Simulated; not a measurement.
Results of a calculation; reference values are marked as such.
Problem. All-electron atom: Mt in [Rn] 5f14 6d7 7s2 (a chosen configuration; the ground configuration is not known). Level of theory: Dirac Kohn-Sham, PBEsol, spin-unpolarised, spherical densities, finite nucleus; open shells are shared between the two j in proportion to 2j + 1; Fermi nuclear charge, rms radius 6.02 fm (estimated from 0.836 A^(1/3) + 0.57 fm) (a radial shooting solver on a logarithmic mesh with Libxc functionals). Some entries of the table are withheld. Estimate them.

| orbital | occ. | eigenvalue (hartree) | <r^2> (bohr^2) |
|---|---|---|---|
| 1s1/2 | 2 | -6531.374 | 0.0001553 |
| 2s1/2 | 2 | -1309.236 | 0.002215 |
| 2p1/2 | 2 | -1274.300 | 0.001443 |
| 2p3/2 | 4 | -932.8595 | 0.002591 |
| 3s1/2 | 2 | -347.7996 | 0.01457 |
| 3p1/2 | 2 | -330.7652 | 0.01276 |
| 3p3/2 | 4 | -248.7505 | 0.01874 |
| 3d3/2 | 4 | -221.9082 | 0.01375 |
| 3d5/2 | 6 | -207.4026 | 0.01528 |
| 4s1/2 | 2 | -97.52612 | 0.06569 |
| 4p1/2 | 2 | -89.26010 | 0.06389 |
| 4p3/2 | 4 | -66.15864 | 0.08827 |
| 4d3/2 | 4 | -53.22240 | 0.08423 |
| 4d5/2 | 6 | -49.38180 | 0.09128 |
| 4f5/2 | 6 | -32.36836 | 0.07906 |
| 4f7/2 | 8 | -31.25172 | 0.08218 |
| 5s1/2 | 2 | -24.39829 | 0.2572 |
| 5p1/2 | 2 | -20.76452 | 0.2682 |
| 5p3/2 | 4 | -14.29904 | 0.3688 |
| 5d3/2 | 4 | -8.99264 | 0.4232 |
| 5d5/2 | 6 | -8.06345 | 0.4604 |
| 6s1/2 | 2 | -4.08422 | 1.121 |
| 6p1/2 | 2 | -2.84055 | (1) |
| 5f5/2 | 6 | (2) | 0.6914 |
| 5f7/2 | 8 | (3) | 0.7280 |
| 6p3/2 | 4 | -1.60937 | (4) |
| 7s1/2 | 2 | -0.30022 | 8.207 |
| 6d3/2 | 2.8 | -0.27093 | 4.186 |
| 6d5/2 | 4.2 | -0.18945 | 5.095 |

Solution. 
(1) 6p1/2 <r^2> (bohr^2): 1.309
(2) 5f5/2 eigenvalue (hartree): -1.91071
(3) 5f7/2 eigenvalue (hartree): -1.73001
(4) 6p3/2 <r^2> (bohr^2): 1.984

Time and hardware: the calculation behind this took 0.27 s of wall time on one thread (processor not recorded).
